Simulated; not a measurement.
Values are calculated unless marked as measured or tabulated.
All-electron atom: Cf+ in [Rn] 5f10 7s1 (the NIST ground configuration). Level of theory: scalar-relativistic Kohn-Sham, PBEsol, spin-polarised, spherical densities, finite nucleus; open shells are filled with parallel spins first (spin-orbit coupling, left out, can overturn this in heavy ions); Fermi nuclear charge, rms radius 5.84 fm (estimated from 0.836 A^(1/3) + 0.57 fm) (a radial shooting solver on a logarithmic mesh with Libxc functionals).

Local quantities along the radius. ELF = 1/(1 + alpha^2) is the electron localisation function; alpha = (tau - tau_W)/tau_unif compares the Pauli kinetic energy density with that of the uniform gas (summed over spins); -r V(r) is the screened charge that the Kohn-Sham potential of spin up presents (atomic units). tau is taken from the large components.

| r (bohr) | ELF | alpha | -r V(r) |
|---|---|---|---|
| 0.001328 | 0.999 | 0.02386 | 97.06 |
| 0.001558 | 0.999 | 0.02675 | 96.89 |
| 0.001828 | 0.999 | 0.03043 | 96.69 |
| 0.002146 | 0.999 | 0.03520 | 96.46 |
| 0.002518 | 0.998 | 0.04149 | 96.19 |
| 0.002931 | 0.998 | 0.04948 | 95.89 |
| 0.00344 | 0.996 | 0.06099 | 95.53 |
| 0.004037 | 0.994 | 0.07728 | 95.11 |
| 0.004737 | 0.990 | 0.1010 | 94.63 |
| 0.005559 | 0.982 | 0.1365 | 94.07 |
| 0.006524 | 0.965 | 0.1911 | 93.44 |
| 0.007656 | 0.929 | 0.2771 | 92.71 |
| 0.008913 | 0.859 | 0.4046 | 91.92 |
| 0.01046 | 0.730 | 0.6088 | 90.98 |
| 0.01227 | 0.556 | 0.8940 | 89.91 |
| 0.0144 | 0.407 | 1.208 | 88.70 |
| 0.0169 | 0.338 | 1.399 | 87.33 |
| 0.01984 | 0.361 | 1.329 | 85.81 |
| 0.02328 | 0.468 | 1.067 | 84.10 |
| 0.0271 | 0.603 | 0.8112 | 82.30 |
| 0.0318 | 0.711 | 0.6381 | 80.19 |
| 0.03732 | 0.747 | 0.5818 | 77.86 |
| 0.04379 | 0.702 | 0.6514 | 75.29 |
| 0.05139 | 0.565 | 0.8781 | 72.47 |
| 0.06031 | 0.402 | 1.220 | 69.41 |
| 0.07077 | 0.353 | 1.355 | 66.12 |
| 0.08239 | 0.450 | 1.105 | 62.80 |
| 0.09669 | 0.618 | 0.7869 | 59.09 |
| 0.1135 | 0.701 | 0.6530 | 55.18 |
| 0.1332 | 0.641 | 0.7479 | 51.11 |
| 0.1563 | 0.438 | 1.132 | 46.91 |
| 0.1834 | 0.316 | 1.471 | 42.62 |
| 0.2152 | 0.440 | 1.128 | 38.35 |
| 0.2505 | 0.640 | 0.7503 | 34.32 |
| 0.294 | 0.714 | 0.6325 | 30.21 |
| 0.345 | 0.628 | 0.7700 | 26.34 |
| 0.4048 | 0.401 | 1.221 | 22.73 |
| 0.4751 | 0.300 | 1.528 | 19.39 |
| 0.5575 | 0.467 | 1.068 | 16.37 |
| 0.6542 | 0.629 | 0.7676 | 13.56 |
| 0.7616 | 0.611 | 0.7977 | 11.13 |
| 0.8938 | 0.504 | 0.9920 | 8.911 |
| 1.049 | 0.436 | 1.138 | 7.062 |
| 1.231 | 0.461 | 1.081 | 5.577 |
| 1.444 | 0.518 | 0.9651 | 4.416 |
| 1.695 | 0.516 | 0.9680 | 3.534 |
| 1.989 | 0.421 | 1.172 | 2.882 |
| 2.316 | 0.277 | 1.615 | 2.433 |
| 2.718 | 0.169 | 2.220 | 2.103 |
| 3.189 | 0.157 | 2.317 | 1.895 |
| 3.742 | 0.247 | 1.744 | 1.757 |
| 4.392 | 0.413 | 1.193 | 1.603 |
| 5.154 | 0.548 | 0.9081 | 1.462 |
| 6.048 | 0.585 | 0.8425 | 1.398 |
| 7.041 | 0.502 | 0.9966 | 1.351 |
| 8.262 | 0.277 | 1.614 | 1.251 |
| 9.696 | 0.068 | 3.693 | 1.143 |

On this mesh the ELF has minima near r = 0.017, 0.071, 0.18, 0.48, 1.0, 3.2 bohr, which separate the shells, and maxima near 0.037 (0.75), 0.11 (0.70), 0.29 (0.71), 0.65 (0.63), 1.4 (0.52), 6.0 (0.58).

The calculation behind this took 0.48 s of wall time on one thread of Arm Neoverse N1. The host was shared with other jobs, which can slow a run.
